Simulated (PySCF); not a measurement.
Species: 1-chloro-1-fluoroethylene, C2H2ClF.
SMILES with atom numbers: `[CH2:1]=[C:2]([F:3])[Cl:4]` (hydrogens: H5, H6 on C1)

Structure optimised with GFN2-xTB, isolated species.

(1) Give the optimised bond lengths and angles.

Answers

(1) 
```csv
bond,length (pm)
C1=C2,131.7
C2–F3,133.7
C2–Cl4,171.6
C1–H5,107.2
C1–H6,107.5
```

A selection of angles:
```csv
angle,degrees
C2–C1–H5,121.1
C2–C1–H6,120.1
H5–C1–H6,118.7
C1–C2–F3,122.1
C1–C2–Cl4,125.9
F3–C2–Cl4,112.0
```

The 4 heavy atoms lie in one plane (0.000 Å rms).

Point group: Cs (every atom within 0.08 Å of its image). Stationary, but not proved a minimum.

All values are computed, not measured.

***

Species: C2H5O (doublet state).
Numbering: `[CH3:1][CH2:2][O:3]` (hydrogens: H4, H5, H6 on C1; H7, H8 on C2)

Computed geometry: GFN2-xTB, gas phase. This method treats the open shell by occupation alone, without spin polarisation.

**Question.** Give the optimised bond lengths and angles.

**Answer.** 
```csv
bond,length (Å)
C1–C2,1.527
C2–O3,1.308
"C1–H4, C1–H5, C1–H6",1.087
"C2–H7, C2–H8",1.123
```

Bonds in one row agree within 0.01 Å and their mean is given. A selection of angles:
```csv
angle,degrees
C2–C1–H4,110.7
C2–C1–H5,109.9
H4–C1–H5,109.3
H5–C1–H6,107.7
C1–C2–O3,117.9
C1–C2–H7,109.8
O3–C2–H7,109.3
H7–C2–H8,99.1
```

Point group: Cs (tolerance 0.08 Å). Not checked by GFN2-xTB frequencies.

***

Compound: Fe(SH)2 (quintet state).
Bonds: Fe1–S2, Fe1–S4. Hydrogens: H3 on S2; H5 on S4.

Method: PBE0-D3(BJ)/def2-SVP geometry optimisation, gas phase (PySCF 2.14.0).

Q: Give the optimised bond lengths and angles.

A: 
| bond | length (Å) |
| --- | --- |
| Fe1–S2, Fe1–S4 | 2.227 |
| S2–H3, S4–H5 | 1.355 |

Bonds in one row agree within 0.01 Å and their mean is given. A selection of angles:
| angle | degrees |
| --- | --- |
| S2–Fe1–S4 | 179.2 |
| Fe1–S2–H3 | 91.4 |

Point group: C2h (every atom within 0.08 Å of its image). PBE0-D3(BJ)/def2-SVP frequencies: not computed here. ⟨S²⟩ = 6.014 (exact for a quintet: 6.00).

The run took 1.7 min of wall time on one thread of an Arm Neoverse V1, on a shared host, and the process peaked at 0.34 GiB of memory. This is the geometry optimisation.
